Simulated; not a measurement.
Neutral uranium, configuration [Rn] 5f3 6d1 7s2. Method: Dirac Kohn-Sham, LDA (Slater exchange, Perdew-Wang correlation), spin-unpolarised, spherical densities, finite nucleus; open shells are shared between the two j in proportion to 2j + 1; Fermi nuclear charge, rms radius 5.8571 fm; computed with a radial shooting solver on a logarithmic mesh with Libxc functionals.

Spin-orbit splittings of the eigenvalues, e(l+1/2) - e(l-1/2), with zeta = 2 splitting/(2l+1) and mean radii in bohr:

shell,occ.,splitting (eV),zeta (eV),<r> j=l-1/2,<r> j=l+1/2
2p,6,3823,2548,0.04578,0.05600
3p,6,880.6,587.0,0.1383,0.1567
3d,10,178.9,71.55,0.1351,0.1405
4p,6,229.8,153.2,0.3184,0.3551
4d,10,42.30,16.92,0.3518,0.3628
4f,14,11.02,3.149,0.3521,0.3575
5p,6,54.70,36.46,0.6944,0.7741
5d,10,8.104,3.242,0.8681,0.8965
5f,3,0.8322,0.2378,1.478,1.534
6p,6,8.952,5.968,1.649,1.894
6d,1,0.4974,0.1990,3.143,3.363
7p,0,0.6069,0.4046,5.313,6.223

The calculation behind this took 0.32 s of wall time on one thread (processor not recorded).
